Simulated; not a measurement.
Reactions of `[SiH3][GeH2][SiH2]Cl`.

Isolated molecules relaxed with PBE0-D4/def2-TZVP; ΔE leaves out vibrations. CCSD(T)/CBS is the MP2 limit (def2-TZVPP, def2-QZVPP) plus CCSD(T) − MP2 in def2-TZVPP, frozen cores. This one scheme is used for every species, atoms too. For atomizations the MP2-based limit and the directly extrapolated one differ by several kJ/mol either way, and by 10 to 25 for some Ge, Se and Sn compounds, so smaller differences from it don't rank the levels. DFT in def2-TZVPP. B3LYP here is the variant with VWN-RPA as its local correlation; programs differ in this. Open shells (•) are unrestricted, without spin–orbit coupling. Spin–orbit coupling would lower the free atoms: a little for Cl, Si; clearly for Ge. For Ge outer-core shells are correlated without core-valence functions, so the limit isn't a true one: a few kJ/mol of doubt a bond, and 10 to 20 or more in all where bonds break to atoms. Scalar relativity is left out up to krypton. Each species was taken in one conformer, which may not be the lowest.

```
                                                                        reaction  CCSD(T)/CBS(def2) (kJ/mol)
    `[SiH3][GeH2][SiH2]Cl` + `NC[SiH2]S` → `NC[SiH]([SiH3])S` + `Cl[SiH2][GeH3]`                          20
               `[SiH3][GeH2][SiH2]Cl` + `CCSS` → `[SiH3]CCSS` + `Cl[SiH2][GeH3]`                           ?
              `[SiH3][GeH2][SiH2]Cl` + `C=O` → `O=[CH][GeH2][SiH3]` + `[SiH3]Cl`                          45
`[SiH3][GeH2][SiH2]Cl` + `[SiH3][GeH3]` → `[SiH3][GeH2][SiH2][SiH2][GeH3]` + HCl                           ?
     `[SiH3][GeH2][SiH2]Cl` + `S[SiH2]Cl` → `Cl[SiH2]S[SiH2]Cl` + `[SiH3][GeH3]`                         -46
`[SiH3][GeH2][SiH2]Cl` + `[GeH3][GeH3]` → `[SiH3][GeH2][SiH2][GeH2][GeH3]` + HCl                          57
                               `[SiH3][GeH2][SiH2]Cl` → Cl• + Ge• + 7 H• + 2 Si•                        3119
   `[SiH3][GeH2][SiH2]Cl` + `N[SiH](O)O` → `O[SiH](O)N[SiH2]Cl` + `[SiH3][GeH3]`                           ?
                `[SiH3][GeH2][SiH2]Cl` + SiH₄ → `[SiH3][SiH2][GeH2][SiH3]` + HCl                          83
               `[SiH3][GeH2][SiH2]Cl` + `BNC` → `BN(C)[SiH2]Cl` + `[SiH3][GeH3]`                         -29
```

Problem. Fill in the missing values. (Best estimate.)

Solution. The program gave: `[SiH3][GeH2][SiH2]Cl` + `CCSS` → `[SiH3]CCSS` + `Cl[SiH2][GeH3]`: +35.0 kJ/mol; `[SiH3][GeH2][SiH2]Cl` + `[SiH3][GeH3]` → `[SiH3][GeH2][SiH2][SiH2][GeH3]` + HCl: +72.7 kJ/mol; `[SiH3][GeH2][SiH2]Cl` + `N[SiH](O)O` → `O[SiH](O)N[SiH2]Cl` + `[SiH3][GeH3]`: -52.0 kJ/mol.

Largest T1 diagnostic: 0.015, for `C=O`.

Wall-clock times of runs on species here (2 to 17 atoms): PBE0-D4/def2-TZVPP single point (22 runs), 0.2 to 8 s each on 2 to 4 threads, plus one NVIDIA H100 GPU for 4 of the runs; CCSD(T)/def2-TZVPP single point (22 runs), 0.25 s to 16 min each on 2 to 4 threads, plus one NVIDIA H100 GPU for 7 of the runs; MP2/def2-QZVPP single point (16 runs), 3.1 to 49 s each on 2 to 4 threads, plus one NVIDIA H100 GPU for 5 of the runs; PBE0-D4/def2-TZVP vibrational analysis (14 runs), 1.5 s to 5 min each on 2 to 4 threads. They ran on various AMD EPYC, Arm Neoverse and Intel Xeon processors (where recorded). Some hosts and some GPUs were shared, and the program was a development build.
